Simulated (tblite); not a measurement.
Question: Give a GFN2-xTB geometry of `C=C[P@@H+](CC)C(F)=C(F)F`. (Charge +1.)

Answer: 
```
atom  x, y, z in Å
C1    -1.7223    1.8136   -0.5545
C2    -0.8306    1.3274    0.2992
P3    -0.0957   -0.2960    0.1186
C4     1.7132   -0.2891    0.1971
C5     2.3013    0.5088   -0.9644
C6    -0.6719   -1.3791    1.4554
F7     0.2070   -1.6073    2.4317
C8    -1.9116   -1.8753    1.4451
F9    -2.4877   -2.6502    2.3068
F10   -2.6913   -1.5635    0.4222
H11   -2.1491    2.7938   -0.4131
H12   -2.0585    1.2650   -1.4203
H13   -0.4940    1.8816    1.1693
H14   -0.5554   -0.8592   -1.0530
H15    1.9993    0.1465    1.1625
H16    2.0598   -1.3285    0.1821
H17    2.0307    0.0689   -1.9223
H18    3.3856    0.5093   -0.8903
H19    1.9614    1.5427   -0.9492
```

Orientation and origin are arbitrary. Atoms count from 1 in this order. C8 (=CF2 carbon) is planar (angles 129.1°, 117.7° and 113.2°, sum 360.0°, 0.00 Å off the plane of its three neighbours). Of the pairs four or more bonds apart, F10···H14 is among the closest relative to their van der Waals radii: 2.69 Å, 101 % of the sum of Bondi's values. C6 (vinylic C–F carbon) is planar (angles 123.6°, 120.7° and 115.6°, sum 360.0°, 0.01 Å off the plane of its three neighbours). C1 (terminal =CH2 carbon) is planar (angles 122.6°, 121.0° and 116.4°, sum 360.0°, 0.00 Å off the plane of its three neighbours).

Bonds between heavy atoms (Å): C1=C2 1.327, C2–P3 1.791, P3–C4 1.811, C4–C5 1.527, P3–C6 1.814, C6–F7 1.333, C6=C8 1.335, C8–F9 1.294, C8–F10 1.323.

The geometry is computed with GFN2-xTB (gas phase).

Point group: C1 (no symmetry element, even within 0.4 Å). Its GFN2-xTB frequencies are all real (lowest 19 cm⁻¹). Torsions: C1–C2–P3–C4 129°, C2–P3–C4–C5 -64°, C2–P3–C6–F7 -104°. 3 starts were optimised and ended at 0.00, 0.05 and 1.21 kcal/mol (GFN2-xTB); the lowest of these is shown.

One conformer stands for the species.
